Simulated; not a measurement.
Reactions of `NBO[SiH2]F`.

Computed with an electronic-structure code on PBE0-D4/def2-TZVP structures; ΔE is electronic, products minus reactants. CBS: MP2 limit from def2 TZ/QZ plus the TZ coupled-cluster correction, frozen cores. This one scheme is used for every species. For Ge outer-core shells are correlated without core-valence functions, which leaves a few kJ/mol of doubt a bond. Scalar relativity is left out up to krypton. One conformer a species, not always the lowest.

Q: Order these by ΔE at CCSD(T)/CBS, lowest first. (Estimate.)
A. `NBO[SiH2]F` + `[OH][GeH2][F]` → `N[BH][GeH]([OH])[F]` + `O[SiH2]F`
B. `NBO[SiH2]F` + `CC1C=C1` → `NBC1C=C1` + `CO[SiH2]F`
C. `NBO[SiH2]F` + CH₃NH₂ → `CNBN` + `O[SiH2]F`
D. `NBO[SiH2]F` → `NBO` + `F[SiH]`
E. `NBO[SiH2]F` + H₂S → `F[SiH2]OBS` + NH₃
F. `NBO[SiH2]F` + CH₄ → `CBO[SiH2]F` + NH₃

A: C (+22.8 kJ/mol), E (+48.6 kJ/mol), A (+108.3 kJ/mol), F (+121.7 kJ/mol), B (+174.1 kJ/mol), D (+318.9 kJ/mol).

Largest T1 diagnostic: 0.015, for `F[SiH]`.

Wall times of runs on species here: PBE0-D4/def2-TZVP vibrational analysis (12 runs), 1.7 s to 3.5 min each. They ran on 2 threads of various AMD EPYC and Arm Neoverse processors (where recorded). Some shared hosts; development build.
